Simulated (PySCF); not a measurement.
PySCF was given this input:
```python
from pyscf import gto, scf, cc

mol = gto.Mole()
mol.atom = '''
    O    -0.000000   -0.000000   -1.997373
    B    -0.000000   -0.000000   -0.809405
    B     0.000000    0.000000    0.809405
    O     0.000000    0.000000    1.997373
'''
mol.basis = '3-21g'
mol.charge = 0
mol.spin = 0
mol.verbose = 3
mol.build()

mf = scf.RHF(mol)
mf.kernel()

mycc = cc.CCSD(mf)
mycc.kernel()
print('E(CCSD) = %.10f' % mycc.e_tot)
```

Problem. What does this run give for the SCF-reference Mulliken (on the basis functions themselves) charges in atom order, SCF-reference HOMO-LUMO gap, number of basis functions, SCF-reference dipole moment, nuclear repulsion energy?

Solution. 
```yaml
SCF-reference Mulliken (on the basis functions themselves) charges in atom order: O1 -0.39, B2 0.39, B3 0.39, O4 -0.39
SCF-reference HOMO-LUMO gap: 16.43 eV
number_of_basis_functions: 36
SCF-reference dipole moment: 0.00 D
nuclear_repulsion_energy: 67.3689 Eh
```
